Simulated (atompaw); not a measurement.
**Logarithmic derivatives: Ru (Z = 44), PAW (atompaw)**

atompaw 4.2.0.5 input, output lines left out:

```
Ru 44
LDA-PW scalarrelativistic loggrid 1500 logderivrange -6 5 276
5 5 4 0 0 0
5 0 0.5
5 1 0
4 2 7
0 0 0
c
c
c
c
v
c
c
v
v
c
v
2
2.45 1.32 2.20 1.70
y
-0.1
n
n
y
2.4
n
custom rrkj gramschmidtortho besselshape
3 1 ultrasoft
2.45
2.45
1.25
1.80
2.45
1.75
```

The phase is arctan(r·u′/u) with u = r·R(r), unwrapped; energies in Ry, scanned from -6 to 5 Ry. A pole is an energy at which the radial function vanishes at the test radius. The pseudo phase is shifted by a multiple of π to meet the all-electron one at the reference energy, and phase errors are pseudo minus all-electron; the curves can meet again beyond the range given. Levels narrower than the energy grid can be missing from the lists of poles.

```
channel  radius (bohr)  reference energy (Ry)  poles, all-electron  poles, pseudo  unbroken range about the reference energy with phases within 0.05 rad  phase error 1 Ry above the reference energy (rad)
      s           2.46                  -0.56          -5.84, 2.65    -2.10, 2.62                                                            -2.1 to 4.8                                             -0.000
      p           2.46                  -0.26          -3.59, 4.01    -3.59, 3.42                                                              below 3.6                                             -0.018
      d           2.46                  -0.66                -0.18          -0.17                                                        the whole range                                             +0.002
```

Note: ghost state, extra bound levels that the all-electron valence spectrum of the same l lacks: s at -28.6 eV. A true bound ghost makes a file unfit for plane-wave use.

Phases in the s channel:

| E (Ry) | all-electron | pseudo |
| --- | --- | --- |
| -6.00 | 1.252 | 1.386 |
| -5.76 | -1.682 | 1.381 |
| -5.52 | -1.735 | 1.376 |
| -5.28 | -1.753 | 1.371 |
| -5.04 | -1.764 | 1.365 |
| -4.80 | -1.774 | 1.358 |
| -4.56 | -1.783 | 1.350 |
| -4.32 | -1.792 | 1.342 |
| -4.08 | -1.802 | 1.333 |
| -3.84 | -1.813 | 1.323 |
| -3.60 | -1.825 | 1.311 |
| -3.36 | -1.839 | 1.298 |
| -3.12 | -1.855 | 1.282 |
| -2.88 | -1.873 | 1.264 |
| -2.64 | -1.894 | 1.243 |
| -2.40 | -1.920 | 1.215 |
| -2.16 | -1.952 | 1.166 |
| -1.92 | -1.992 | -1.987 |
| -1.68 | -2.044 | -2.043 |
| -1.44 | -2.115 | -2.114 |
| -1.20 | -2.215 | -2.215 |
| -0.96 | -2.366 | -2.366 |
| -0.72 | -2.604 | -2.604 |
| -0.48 | -2.971 | -2.971 |
| -0.24 | -3.436 | -3.436 |
| 0.00 | -3.841 | -3.841 |
| 0.24 | -4.113 | -4.113 |
| 0.48 | -4.285 | -4.285 |
| 0.72 | -4.398 | -4.398 |
| 0.96 | -4.477 | -4.477 |
| 1.20 | -4.535 | -4.535 |
| 1.44 | -4.579 | -4.580 |
| 1.68 | -4.615 | -4.616 |
| 1.92 | -4.645 | -4.645 |
| 2.16 | -4.670 | -4.671 |
| 2.40 | -4.692 | -4.694 |
| 2.64 | -4.711 | -4.714 |
| 2.88 | -4.729 | -4.733 |
| 3.12 | -4.746 | -4.751 |
| 3.36 | -4.762 | -4.769 |
| 3.60 | -4.778 | -4.787 |
| 3.84 | -4.794 | -4.806 |
| 4.08 | -4.810 | -4.827 |
| 4.32 | -4.827 | -4.851 |
| 4.56 | -4.844 | -4.880 |
| 4.80 | -4.864 | -4.915 |

Time and hardware: the atompaw run behind this needed 3 s (wall time) on one thread (processor not recorded).
